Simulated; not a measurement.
Input (PBE0/def2-QZVPP): A basis named .json is the Basis Set Exchange file of that set.

Input:
```yaml
crystal:
  periodic: [false, false, false]
  atoms:
    - {symbol: Cl, position_ang: [-0.00000000, -0.00000000, -1.71953890]}
    - {symbol: Br, position_ang: [0.00000000, 0.00000000, 0.83520461]}
basis:
  gaussian:
    orbitals: def2-QZVPP.json
hamiltonian:
  xc: {name: PBE0}
magnetization: {spin_polarized: true, initial_magnetization: 2}
```

Output:

```
WARN dft: RAYON_NUM_THREADS=1 ignored (pool sized by the plan → 1); use --threads N
Functional definition: PBE0
integrals: 0.07 GiB planned
917 factors; their error is unknown
mean field: 0.84 GiB planned
mean field evaluation 1: about -82555.7915 eV, gradient 1.1e1 eV
mean field evaluation 2: about -82551.8793 eV, gradient 2.7e1 eV
mean field evaluation 4: about -82556.4174 eV, gradient 7.1e-1 eV
mean field evaluation 8: about -82556.6171 eV, gradient 4.8e-2 eV
mean field evaluation 16: about -82556.6171 eV, gradient 2.0e-4 eV
mean field -82556.61707584 eV, -3033.8997186522 hartree, gradient 1.4e-5 eV, S^2 2.007377; 4 other end points of the search recorded, 0 dependent functions left out
reference -82556.61709653 eV, -3033.8997194127 hartree; 27, 25 occupied and 132, 134 virtual orbitals, 917 factors
Total energy: -82556.61709653 eV, -3033.8997194127 hartree
```
